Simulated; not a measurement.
Born–Oppenheimer molecular dynamics of C₂H₆B₂O (11 atoms, charge 0, multiplicity 1). It starts at the highest image of a converged band. Of that band: Beside the main top the profile has a ripple of under 15 meV (maxima at images 3, 5), which may be a very shallow well or noise. Neighbouring images differ by up to 1.2 eV, so the band resolves the path poorly. A vibrational analysis at the climbing image gives one clearly imaginary mode, 425i cm⁻¹: a first-order saddle point.

Computed with UKS BLYP-D4/6-31G.

| Property | Result |
| --- | --- |
| ensemble | NVE (velocity Verlet) |
| time step | 0.5 fs |
| steps asked | 200 |
| starting velocities drawn for | 100 K |
| seed | 4169 |

First frame:

```xyz
11
Properties=species:S:1:pos:R:3
C -1.280 0.491 0.739
C -0.076 0.088 -0.009
B 1.319 0.786 -0.529
O 1.843 -0.345 -1.107
B 0.523 -1.201 -0.584
H -1.061 1.127 1.617
H -1.944 -0.341 1.021
H -1.848 1.155 0.047
H 0.725 -1.620 0.600
H 1.775 1.892 -0.509
H 0.089 -2.089 -1.265
```

**Question.** How far do the bonds stretch over the last three quarters of this one trajectory? (Pairs bonded in most of those frames.)

**Answer.** 
```tsv
bond	mean (Å)	spread (Å)	shortest	longest
C1–C2	1.471	0.013	1.44	1.49
C1–H6	1.117	0.029	1.07	1.16
C1–H7	1.101	0.008	1.09	1.11
C1–H8	1.110	0.013	1.09	1.13
C2–B3	1.629	0.016	1.61	1.66
C2–B5	1.560	0.021	1.52	1.59
B3–O4	1.372	0.006	1.36	1.38
B3–H10	1.197	0.001	1.19	1.20
O4–B5	1.704	0.032	1.65	1.75
B5–H9	1.214	0.028	1.17	1.26
B5–H11	1.233	0.015	1.20	1.26
```

Mean temperature of the second half: 70 K. The conserved energy stayed within 0.077 meV per atom of its start (net change 0.069 meV per atom), so the integration is sound. A run of 0.1 ps of so small a system gives no equilibrium averages. The orbitals stay closed-shell, which can raise the energy where a bond breaks towards radicals; this wasn't checked here. Limits of this set-up: no polarisation functions.

The run took 12 min on 1 thread of Arm Neoverse V1, on a shared host, peak memory 0.13 GiB.
